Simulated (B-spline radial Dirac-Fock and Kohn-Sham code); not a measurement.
**Magnetic form factor of the 3d shell of Hs⁸⁷⁺**

System: hassium as Hs⁸⁷⁺, configuration [Ar] 3d3 (predicted ground configuration).

The run's input, task.json:

```json
{"items": [{
  "Z": 108,
  "q": 87,
  "cfg": [[1, 0, 2], [2, 0, 2], [2, 1, 6], [3, 0, 2], [3, 1, 6], [3, 2, 3]],
  "A": 269,
  "rrms": 5.9666,
  "do": ["scatter"],
  "s": [0.0, 0.07, 0.08, 0.1, 0.12, 0.14, 0.16, 0.19, 0.23, 0.27, 0.31, 0.37, 0.43, 0.51, 0.6, 0.71, 0.84, 0.99, 1.16, 1.37, 1.61, 1.9, 2.24],
  "pz": [0, 0.1, 0.2, 0.3, 0.4, 0.5, 0.6, 0.8, 1.0, 1.2, 1.4, 1.6, 1.8, 2.0, 2.5, 3.0, 4.0, 5.0, 7.0, 10.0, 15.0, 20.0, 30.0, 40.0, 60.0, 100.0],
  "hv_scatter": [1000, 2000, 5000, 20000, 30000, 50000, 100000, 200000]
}]}
```

Launch: `python xray_run.py task.json out`

Method: configuration-average Dirac-Fock orbitals. Computed with a radial finite-basis atomic code. ⟨j_K⟩ is the integral of the 3d radial density with the spherical Bessel function j_K(4πsr), s = sin θ/λ.

```
s (Å⁻¹)    ⟨j0⟩    ⟨j2⟩    ⟨j4⟩
      0  1.0000  0.0000  0.0000
   0.07  0.9995  0.0002  0.0000
   0.08  0.9994  0.0002  0.0000
    0.1  0.9991  0.0004  0.0000
   0.12  0.9986  0.0005  0.0000
   0.14  0.9981  0.0007  0.0000
   0.16  0.9976  0.0010  0.0000
   0.19  0.9966  0.0014  0.0000
   0.23  0.9950  0.0020  0.0000
   0.27  0.9931  0.0028  0.0000
   0.31  0.9909  0.0036  0.0000
   0.37  0.9871  0.0052  0.0000
   0.43  0.9826  0.0069  0.0000
   0.51  0.9756  0.0097  0.0000
    0.6  0.9664  0.0134  0.0001
   0.71  0.9532  0.0185  0.0001
   0.84  0.9352  0.0256  0.0003
   0.99  0.9111  0.0349  0.0005
   1.16  0.8800  0.0467  0.0010
   1.37  0.8367  0.0629  0.0018
```

Radial moments of the shell: ⟨r²⟩ = 0.01289, ⟨r⁴⟩ = 0.0002777, ⟨r⁶⟩ = 8.988e-06 in powers of bohr.
